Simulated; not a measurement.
Calculated with an electronic-structure code (gas phase, PBE0-D4/def2-TZVP geometries, no zero-point term in ΔE). CBS: MP2 limit from def2 TZ/QZ plus the TZ coupled-cluster correction, frozen cores. Functionals use def2-TZVPP. Each species was taken in one conformer, which may not be the lowest.

Consider the ligand exchange at the Si–O bond: `C[SiH](S)O[SiH3]` + CH₃NH₂ → `CN[SiH](C)S` + silanol.

```tsv
level	ΔE (kJ/mol)
PBE0-D4	63.3
MP2/CBS(def2)	64.9
```

**Question.** What does CCSD(T)/CBS give? (An estimate is asked.)

**Answer.** The program gave: +66.7 kJ/mol. The listed levels differ from it by -3.4, -1.8 kJ/mol.

Largest T1 diagnostic among the species: 0.011.

In def2-TZVPP, CCSD(T) changes the Hartree–Fock value by −11.8 kJ/mol (the triples alone add −1.5 kJ/mol) and MP2 changes it by −13.6 kJ/mol.

CCSD(T)/CBS has its own doubt, a few kJ/mol and more with outer-core shells, so smaller differences from it don't rank the levels.

Wall-clock times of runs on species here: CCSD(T)/def2-TZVPP single point (4 runs), 5.5 s to 14 min each. They ran on 2 to 4 threads of Arm Neoverse V1 (where recorded). Some shared hosts; development build.
